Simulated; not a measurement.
Basis-set extrapolation for `C=CC[SiH](OC)OC` (PBE0-D4/def2-TZVP geometry, frozen core, the Gaussian-basis code of the program). Multiplicity 1, RHF reference.

```json
{"": "HF", "def2-TZVPP": "-635.205072", "def2-QZVPP": "-635.231109"}
{"": "MP2 correlation", "def2-TZVPP": "-1.435962", "def2-QZVPP": "-1.537273"}
{"": "CCSD(T) correlation", "def2-TZVPP": "-1.561976", "def2-QZVPP": "not run"}
```

Energies in hartree. Use E(X) = E(∞) + A·exp(−7.88·√X) for Hartree–Fock and E(X) = E(∞) + B·X^(−2.97) for correlation, with X = 3 and 4, and add CCSD(T) minus MP2 of the smaller set to the MP2 limit.

What is the CCSD(T) energy at the basis-set limit?

HF limit: -635.231109 + (-0.026037) × 0.13774 = -635.23470. MP2 limit: -1.537273 + (-0.101311) × 0.74074 = -1.61232. Higher-order term: -1.561976 − (-1.435962) = -0.12601. Total: -636.97303 hartree, 540.8 kJ/mol below CCSD(T)/def2-TZVPP.

Wall times of runs on this molecule (20 atoms): PBE0-D4/def2-TZVPP single point, 9.5 s; PBE0-D4/def2-TZVP relaxation, 71 s. They ran on one NVIDIA H100 GPU, with 3 threads (processor not recorded). Some GPUs were shared, so the times are rough. The program was a development build.
